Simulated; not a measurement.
`C[Si@H]1O[C@@H]1N`. The species carries charge 0 and has multiplicity 1.

```xyz
12

C     1.372    1.274    1.084
Si    0.171   -0.065    0.646
O    -1.359    0.343    0.170
C    -0.596   -0.301   -0.979
N    -1.101   -1.500   -1.497
H     2.393    0.883    1.107
H     1.147    1.676    2.076
H     1.323    2.091    0.362
H     0.276   -1.234    1.558
H    -0.453    0.448   -1.756
H    -1.995   -1.378   -1.959
H    -1.178   -2.236   -0.811
```

(1) What are the harmonic wavenumbers in cm⁻¹ at PBE0-D4/def2-TZVP (finite differences of forces, unscaled)? (An estimate is asked.)

(2) Is this a minimum?

(3) Give the ideal-gas thermochemistry at 298.15 K and 1 bar (rigid rotor, harmonic oscillator; point group C1, symmetry number 1).

(4) And at 400, 500, 600, 800 and 1000 K?

Answers

(1) The calculation gave: 125, 150, 186, 297, 376, 445, 524, 629, 696, 734, 754, 763, 813, 897, 1006, 1034, 1221, 1257, 1276, 1404, 1441, 1443, 1668, 2215, 3050, 3127, 3130, 3151, 3530, 3627.

(2) Yes, all 30 modes are real.

(3) Zero-point energy 245.0 kJ/mol; H(298) − E = 265.3 kJ/mol; entropy 332.7 J/(mol·K), of which translation 164.9, rotation 109.2, vibration 58.6; G(298) − E = 166.1 kJ/mol.

(4) 
| T (K) | H − E (kJ/mol) | S (J/mol/K) | G − E (kJ/mol) |
| --- | --- | --- | --- |
| 400 | 277.8 | 368.4 | 130.4 |
| 500 | 292.3 | 400.7 | 91.9 |
| 600 | 308.6 | 430.4 | 50.3 |
| 800 | 345.4 | 483.2 | -41.1 |
| 1000 | 386.3 | 528.8 | -142.4 |

Wall times of runs on this molecule (12 atoms): PBE0-D4/def2-TZVP relaxation, 19 s; PBE0-D4/def2-TZVP vibrational analysis, 96 s. They ran on 4 threads (processor not recorded). The program was a development build.
